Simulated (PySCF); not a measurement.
Electric field gradients and quadrupole coupling constants

Species: Tc(SiF3)(CO)5, C₅F₃O₅SiTc (singlet state).
Geometry (PBE0-D3(BJ)/def2-SVP, Å), atoms numbered from 1 in this order:
```
atom  x, y, z in Å
Tc1   -0.0166   -0.0085   -0.5526
Si2    0.0625   -0.0106    1.9121
F3    -0.8566    1.1416    2.5886
F4     1.5393    0.2292    2.5374
F5    -0.4435   -1.3880    2.6021
C6    -0.0883    0.0056   -2.5361
O7    -0.1275    0.0150   -3.6746
C8     1.9711   -0.0463   -0.4857
O9     3.1058   -0.0673   -0.4237
C10   -1.9908    0.0341   -0.3315
O11   -3.1178    0.0606   -0.1809
C12    0.0208    1.9722   -0.3935
O13    0.0378    3.1033   -0.2784
C14   -0.0540   -1.9925   -0.4197
O15   -0.0747   -3.1246   -0.3196
```

Field gradients from the PBE0/pcSseg-1 (def2-TZVP on Tc) density (PySCF, non-relativistic but for the core potentials past Kr), principal values in atomic units, ordered |Vxx| ≤ |Vyy| ≤ |Vzz|:

```csv
atom,Vxx,Vyy,Vzz
O7,0.1509,0.1516,-0.3025
O9,0.0609,0.2556,-0.3165
O11,0.0583,0.2514,-0.3096
O13,0.0589,0.2522,-0.3112
O15,0.0602,0.2551,-0.3152
```

Question: Find the asymmetry η = (Vxx − Vyy)/Vzz and the couplings χ = eQV/h (234.96 MHz × Q in barn × V in au), with Q(17O) = −0.0256 b.

Answer: 
```
atom         environment  nucleus     η  χzz (MHz)  χxx (MHz)  χyy (MHz)
  O7  oxygen bonded to C      17O  0.00      1.819     -0.908     -0.912
  O9  oxygen bonded to C      17O  0.62      1.904     -0.366     -1.537
 O11  oxygen bonded to C      17O  0.62      1.863     -0.350     -1.512
 O13  oxygen bonded to C      17O  0.62      1.872     -0.354     -1.517
 O15  oxygen bonded to C      17O  0.62      1.896     -0.362     -1.534
```

The gradient is axial or nearly so (η below 0.05) at O7. 

Question: What is Vzz at O7 in SI units (1 au = 9.71736 × 10²¹ V/m²)?

Answer: -0.3025 au = -2.939 × 10²¹ V/m².

Question: And the gradient at the other heavy atoms, for which no coupling is worked out here?

Answer: 
```csv
atom,environment,Vzz (au),η
Si2,silicon bonded to 3 F and Tc,-0.540,0.01
F3,fluorine bonded to Si,1.260,0.08
F4,fluorine bonded to Si,1.258,0.05
F5,fluorine bonded to Si,1.260,0.06
C6,carbon bonded to O and Tc,-0.765,0.00
C8,carbon bonded to O and Tc,-0.771,0.04
C10,carbon bonded to O and Tc,-0.769,0.05
C12,carbon bonded to O and Tc,-0.769,0.05
C14,carbon bonded to O and Tc,-0.771,0.04
```

Geometry: PBE0-D3(BJ)/def2-SVP; no solvent, vibrations or thermal averaging. Atoms past krypton carry effective core potentials; spin–orbit coupling is left out. The small basis limits the accuracy of the gradients.

The PBE0/pcSseg-1 Tc:def2-TZVP NMR shielding run behind this (15 atoms in its input) took 56 s of wall time on 2 threads of Intel Xeon 6975P-C, with a peak memory of 2.4 GiB. The host was shared, so the time is rough.
